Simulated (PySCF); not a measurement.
Intended: trimethyl amine (C3H9N), singlet, geometry from GFN2-xTB, MP2/STO-3G run with PySCF.

The PySCF input:
```python
from pyscf import gto, scf, mp

mol = gto.M(
    atom='''
N    -0.002618    0.000139    0.374017
C    -0.001522    1.379708   -0.063000
C     1.196270   -0.688189   -0.053850
C    -1.193436   -0.691589   -0.070576
H     0.006020    1.479589   -1.160829
H     0.879371    1.880142    0.336681
H    -0.889343    1.877626    0.324302
H     1.290874   -0.738616   -1.151014
H     1.184940   -1.703467    0.340147
H     2.067122   -0.170420    0.345754
H    -1.272530   -0.742262   -1.168955
H    -2.071266   -0.176308    0.316790
H    -1.184734   -1.706838    0.323562
''',
    basis='sto-3g',
    charge=0,
    spin=0,
    verbose=4,
)

mf = scf.RHF(mol)
mf.kernel()

pt = mp.MP2(mf, frozen=8)
pt.kernel()
print('E(MP2) = %.10f' % pt.e_tot)
mf.analyze()
```

The log (banner, timings and long lists left out):

```
PySCF version 2.14.0

[INPUT] verbose = 4
[INPUT] num. atoms = 13
[INPUT] num. electrons = 34
[INPUT] charge = 0
[INPUT] spin (= nelec alpha-beta = 2S) = 0
[INPUT] symmetry False subgroup None
[INPUT] Mole.unit = angstrom
[INPUT] Symbol           X                Y                Z      unit          X                Y                Z       unit  Magmom
[...]
nuclear repulsion = 139.207646230168
number of shells = 21
number of NR pGTOs = 87
number of NR cGTOs = 29
basis = sto-3g
ecp = {}

******** <class 'pyscf.scf.hf.RHF'> ********
method = RHF
initial guess = minao
damping factor = 0
level_shift factor = 0
DIIS = <class 'pyscf.scf.diis.CDIIS'>
diis_start_cycle = 1
diis_space = 8
diis_damp = 0
SCF conv_tol = 1e-09
SCF conv_tol_grad = None
SCF max_cycles = 50
direct_scf = True
direct_scf_tol = 1e-13
Set gradient conv threshold to 3.16228e-05
Initial guess from minao.
init E= -171.766028469865
[...]
cycle= 1 E= -171.161843979184  delta_E= 0.604  |g|= 0.256  |ddm|= 4.09
[...]
cycle= 2 E= -171.186329757129  delta_E= -0.0245  |g|= 0.0722  |ddm|= 0.421
[...]
cycle= 3 E= -171.18820795404  delta_E= -0.00188  |g|= 0.0194  |ddm|= 0.127
[...]
cycle= 4 E= -171.188403131515  delta_E= -0.000195  |g|= 0.00259  |ddm|= 0.0491
[...]
cycle= 5 E= -171.188408338425  delta_E= -5.21e-06  |g|= 0.000327  |ddm|= 0.0102
[...]
cycle= 6 E= -171.188408423818  delta_E= -8.54e-08  |g|= 3.36e-05  |ddm|= 0.00139
[...]
cycle= 7 E= -171.188408424578  delta_E= -7.6e-10  |g|= 4.74e-06  |ddm|= 0.000104
[...]
Extra cycle  E= -171.188408424591  delta_E= -1.35e-11  |g|= 1.53e-06  |ddm|= 1.01e-05
converged SCF energy = -171.188408424591

******** <class 'pyscf.mp.mp2.RMP2'> ********
nocc = 9, nmo = 21
frozen orbitals 8
E(RMP2) = -171.30441769934  E_corr = -0.116009274748602
E(SCS-RMP2) = -171.317928399305  E_corr = -0.129519974713135
E_corr(same-spin) = -0.0111821019059859
E_corr(oppo-spin) = -0.104827172842616
E(MP2) = -171.3044176993
**** SCF Summaries ****
Total Energy =                        -171.188408424591472
Nuclear Repulsion Energy =             139.207646230167683
One-electron Energy =                 -507.198812688388784
Two-electron Energy =                  196.802758033629658
Two-electron Coulomb Energy =          222.278438532792109
DFT Exchange-Correlation Energy =      -25.475680499162451
HOMO-LUMO gap [eV] =                    24.374207421271937
**** MO energy ****
[...]
 ** Mulliken pop on meta-lowdin orthogonal AOs  **
 ** Mulliken pop  **
[...]
 ** Mulliken atomic charges  **
charge of    0N =     -0.17556
charge of    1C =     -0.03150
charge of    2C =     -0.03150
charge of    3C =     -0.03150
charge of    4H =      0.01746
charge of    5H =      0.03628
charge of    6H =      0.03628
charge of    7H =      0.01746
charge of    8H =      0.03628
charge of    9H =      0.03628
charge of   10H =      0.01746
charge of   11H =      0.03628
charge of   12H =      0.03628
Dipole moment(X, Y, Z, Debye):  0.00694, -0.00037, -0.99210
```

Problem. Find the mistake and give the fix.

Solution. frozen counts orbitals, not electrons: 8 is the number of core electrons, so valence orbitals are frozen along with the 1s cores of N and C, and only 9 of the 17 occupied orbitals are correlated. The run ends without an error, but with the wrong result: -171.30442 Eh against -171.39147 Eh for the correct input (54.63 kcal/mol). Signs: MP2 correlation energy -0.1160 Eh in place of -0.2031 Eh. Mend: give the number of core orbitals, or none as in the mended run.
```diff
-pt = mp.MP2(mf, frozen=8)
+pt = mp.MP2(mf)
 pt.kernel()
```
